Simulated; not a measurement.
Reactions of `[F][SnH2][O]C(F)(F)F`.

Program: an electronic-structure code. Geometries: PBE0-D4/def2-TZVP. ΔE: electronic, gas phase. CCSD(T)/CBS is the MP2 limit (def2-TZVPP, def2-QZVPP) plus CCSD(T) − MP2 in def2-TZVPP, frozen cores. This one scheme is used for every species. DFT in def2-TZVPP. def2 core potentials past Kr. For Ge, I, Sn outer-core shells are correlated without core-valence functions, which leaves a few kJ/mol of doubt a bond. Scalar relativity is left out up to krypton. Each species was taken in one conformer, which may not be the lowest.

```tsv
reaction	CCSD/CBS(def2) (kcal/mol)	HF/CBS(def2) (kcal/mol)	PBE0-D4 (kcal/mol)	B2PLYP (kcal/mol)
`[F][SnH2][O]C(F)(F)F` + `OC([SiH3])S` → `FC(F)(F)[O][SnH3]` + `OC(F)([SiH3])S`	24.8	23.9	20.9	22.9
`[F][SnH2][O]C(F)(F)F` + `[OH][GeH3]` → `FC(F)(F)[O][GeH3]` + `[OH][SnH2][F]`	-0.1	0.1	-0.1	-0.4
`[F][SnH2][O]C(F)(F)F` + `C[SiH2]F` → `F[SiH2][CH2][SnH2][F]` + `OC(F)(F)F`	10.1	13.7	9.1	11.5
`[F][SnH2][O]C(F)(F)F` + HI → `[F][SnH2][I]` + `OC(F)(F)F`	-17.8	-18.6	-19.1	-16.7
`[F][SnH2][O]C(F)(F)F` + H₂ → `FC(F)F` + `[OH][SnH2][F]`	-8.6	-8.8	-6.8	-8.8
`[F][SnH2][O]C(F)(F)F` + `O=CB(F)F` → `[F][SnH]([F])[O]C(F)(F)F` + `O=CBF`	25.5	26.1	27.9	26.6
`[F][SnH2][O]C(F)(F)F` + `FC(F)I` → `[F][SnH2][I]` + `FC(F)OC(F)(F)F`	-19.6	-25.9	-20.5	-18.1
`[F][SnH2][O]C(F)(F)F` + CH₃OH → `C[O][SnH2][F]` + `OC(F)(F)F`	3.8	4.3	3.5	3.3
`[F][SnH2][O]C(F)(F)F` + `COC(F)F` → `C[O][SnH2][F]` + `FC(F)OC(F)(F)F`	13.7	14.5	13.7	13.8
```

(1) Give the CCSD(T)/CBS values in the same order. (Best estimate.)

Largest T1 diagnostic: 0.015, for `O=CBF`.

Answers

(1) The calculation gave: 24.5, -0.1, 9.8, -17.4, -7.7, 25.2, -18.5, 3.6, 13.5 kcal/mol.

Wall-clock times of runs on species here (2 to 11 atoms): PBE0-D4/def2-TZVPP single point (22 runs), 0.05 to 8 s each on 2 to 4 threads, plus one NVIDIA H100 GPU for one of the runs; PBE0-D4/def2-TZVP vibrational analysis (17 runs), 0.15 s to 3.2 min each on 2 to 4 threads, plus one NVIDIA H100 GPU for one of the runs. They ran on various AMD EPYC, Arm Neoverse and Intel Xeon processors (where recorded). Some hosts and some GPUs were shared, and the program was a development build.
